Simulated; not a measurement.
The numbers below are computed, except where a source is named.
All-electron atom: Hf4+ in [Kr] 4d10 4f14 5s2 5p5.5 5d0.5 (fractional occupations, a model configuration).

Level of theory: non-relativistic Kohn-Sham, r2SCAN, spin-polarised, spherical densities, point nucleus; open shells are filled with parallel spins first (spin-orbit coupling, left out, can overturn this in heavy ions); meta-GGA in the generalised Kohn-Sham scheme; relativity is left out, which matters for an element this heavy (a radial shooting solver on a logarithmic mesh with Libxc functionals).

Energy parts (Ry):
part                       energy
total                 -28644.0752
kinetic                28636.5387
electron-nucleus      -68003.2070
Hartree                11307.3846
exchange-correlation    -584.7915

Orbitals (lengths in bohr, moments of r in powers of bohr; r(90%) holds 90 % of the orbital's charge):
orbital	occ.	eigenvalue (Ry)	<1/r>	r(90%)
1s up	1	-4433.452	71.45	0.0374
1s down	1	-4433.448	71.45	0.0374
2s up	1	-728.2376	16.74	0.136
2s down	1	-728.2335	16.74	0.136
2p up	3	-696.8605	16.76	0.122
2p down	3	-696.8550	16.76	0.122
3s up	1	-167.4491	6.429	0.330
3s down	1	-167.4491	6.429	0.330
3p up	3	-153.0238	6.368	0.323
3p down	3	-153.0222	6.368	0.323
3d up	5	-126.2021	6.278	0.295
3d down	5	-126.1985	6.278	0.295
4s up	1	-35.60450	2.754	0.728
4s down	1	-35.59942	2.754	0.728
4p up	3	-29.60307	2.656	0.750
4p down	3	-29.59728	2.656	0.749
4d up	5	-18.74655	2.451	0.806
4d down	5	-18.73902	2.451	0.806
5s up	1	-7.27423	1.069	1.75
5s down	1	-7.19241	1.071	1.75
5p up	3	-5.56660	0.9644	1.94
5p down	2.5	-5.48109	0.9667	1.94
4f up	7	-4.85546	1.975	1.08
4f down	7	-4.83845	1.981	1.07
5d up	0.5	-2.97770	0.7290	2.60
5d down	0	-2.88298	0.7309	2.60
6s up	0	-2.35421	0.4632	3.92
6s down	0	-2.26860	0.4584	3.98
6p up	0	-1.90936	0.4033	4.47

The highest occupied level is 5d up at -40.514 eV. Summed over all electrons, <r^2> = 30.21 bohr^2, which gives a Langevin (diamagnetic) susceptibility term of -23.9 x 10^-6 cm^3/mol. The spin density at the nucleus is -0.5758 e/bohr^3 (1s -0.1538, 2s -0.0136, 3s 0.0999, 4s 0.2186, 5s -0.7269). Virial ratio -V/T = 2.00026. The density falls to 0.001 e/bohr^3 at r = 3.01 bohr.

Time and hardware: the run behind this needed 0.33 s on one thread (processor not recorded).
